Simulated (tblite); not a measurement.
C2H9FSi3.
Geometry (GFN2-xTB, Å), atoms numbered from 1 in this order:
```
atom  x, y, z in Å
F1     2.058   -0.546    1.580
Si2    2.218    0.013    0.073
C3     0.495    0.225   -0.643
Si4   -0.703   -1.287   -0.551
C5    -1.926   -0.166    0.408
Si6   -0.749    1.343    0.323
H7     3.010   -1.015   -0.595
H8     2.948    1.265    0.238
H9     0.610    0.571   -1.671
H10   -1.182   -1.725   -1.868
H11   -0.217   -2.447    0.196
H12   -2.888   -0.023   -0.078
H13   -2.138   -0.506    1.418
H14   -0.288    1.837    1.621
H15   -1.254    2.469   -0.471
```

Calculated harmonic vibrations of the isolated species, GFN2-xTB (tblite), most abundant isotopes, no scaling. This tight-binding method is rough: wavenumbers can miss measured ones by several per cent, in bad cases by 10 to 20. Modes of hydrogen on silicon can be 10 to 20 % off. One conformer, not necessarily the lowest.

Harmonic wavenumbers (cm⁻¹): 35.4, 43.3, 117.2, 152.4, 262.0, 348.5, 424.3, 444.3, 471.8, 475.9, 488.4, 572.4, 580.2, 587.7, 649.9, 664.9, 696.7, 716.0, 734.7, 764.7, 781.4, 781.9, 795.3, 807.9, 900.7, 929.9, 1008.0, 1077.9, 1081.2, 1462.4, 2211.0, 2218.1, 2255.9, 2260.3, 2276.2, 2300.6, 2953.9, 3010.0, 3018.7.

A = 2670, B = 1312, C = 1106 MHz; mass 136.000 u (most abundant isotopes); point group Cs, symmetry number 1.

Problem. What is the zero-point energy?

Solution. Half the sum of the wavenumbers: 20681 cm⁻¹ = 59.13 kcal/mol.

Problem. Give the ideal-gas entropy at 200 K and 1 bar in the rigid-rotor, harmonic-oscillator model (classical rotation).

Solution. Translation 38.68, rotation 27.62, vibration 17.74: S = 84.0 cal/(mol K).

Problem. And Cp and H(200 K) − H(0)?

Solution. Cp = 27.47 cal/(mol K), of which vibrations give 19.52 (their classical limit is 39 R = 77.5); H(200 K) − H(0) = 3.42 kcal/mol without the zero-point energy, 1.83 from vibrations.

Problem. Which modes carry the vibrational entropy at 200 K?

Solution. 35.4 cm⁻¹: 4.71; 43.3 cm⁻¹: 4.31; 117.2 cm⁻¹: 2.38; 152.4 cm⁻¹: 1.90; 262.0 cm⁻¹: 1.00; 348.5 cm⁻¹: 0.61 cal/(mol K); the other 33 give 2.82 together.

Problem. Blend soft modes into free rotors: weight 1/[1 + (100 cm⁻¹/ν̃)⁴] for the oscillator and the rest for a rotor with moment μB/(μ + B), μ = h/(8π²ν), B = 10⁻⁴⁴ kg m². What vibrational entropy results?

Solution. 15.57 cal/(mol K) in place of 17.74, which changes −T·S at 200 K by +0.43 kcal/mol.

Hindered rotation and anharmonicity are outside this model. Other conformers, if any are populated, would add a mixing term that is left out.

Hardware: an Arm Neoverse N1 with one thread, shared host. Cost: 0.95 s. The figure is for the frequency step alone.
